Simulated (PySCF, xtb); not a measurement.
C₃H₅GeNO, SMILES [O]1[Ge@@H]([N]=C1)[CH]=C.

xtb 6.7.1 with GFN2-xTB at its own geometry gives an orbital gap of 3.46 eV and a dipole moment of 2.79 D.

Geometry: PBE0-D3(BJ)/def2-SVP. The structure was generated by enumeration; whether it is a known compound was not checked. The values are those of a single conformer.

### Question
What does PBE/def2-TZVP (PySCF) give? (An estimate is asked for; the answer gives what the named calculation found.)

### Answer
gap 3.72 eV (levels -6.01 and -2.28 eV), dipole 2.60 D.
